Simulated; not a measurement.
One composition, many first guesses: HfH(OH)3. Multiplicity 1 throughout.

Method: PBE/def2-TZVP with def2 ECPs, restricted as run.

|  | start | first stationary point | final structure | point group | ΔE (kcal/mol) |
|---|---|---|---|---|---|
| A | square pyramidal with the centre at the apex | minimum | same bonds, tetrahedral | C3 | 0.0 |
| B | trigonal monopyramidal, O at the apex | minimum | same bonds, tetrahedral | C3 | 0.0 |
| C | square planar, trans H/O, O/O | minimum | same bonds, tetrahedral | C3 | 0.0 |
| D | tetrahedral | first-order saddle (C3v; tetrahedral; against the end: sorted bond angles differing by up to 15°) | same bonds, tetrahedral | C3 | 0.0 |
| E | square pyramidal with the centre at the apex | minimum | same bonds, tetrahedral | C3 | 0.0 |
| F | square planar, trans H/O, O/O | minimum | same bonds, tetrahedral | C3 | 0.0 |
| G | seesaw, trans H/O | minimum | same bonds, tetrahedral | C3 | 0.0 |

A symmetric start tends to keep its symmetry and may stop on a saddle point; such points were followed down their imaginary modes. ΔE is the electronic energy of the final structure above the lowest one found. Bonds are judged by distance (1.2 times the sum of covalent radii, 1.32 for bridging hydrogen, 1.5 where pieces are held stiffly; atoms across a flat four-ring of two O, N, S or halogen bridges, and doubly bridged s-block atoms, are not joined). A few starts can't show that the lowest structure is among them.
Spin–orbit coupling is left out, which matters for heavy atoms.
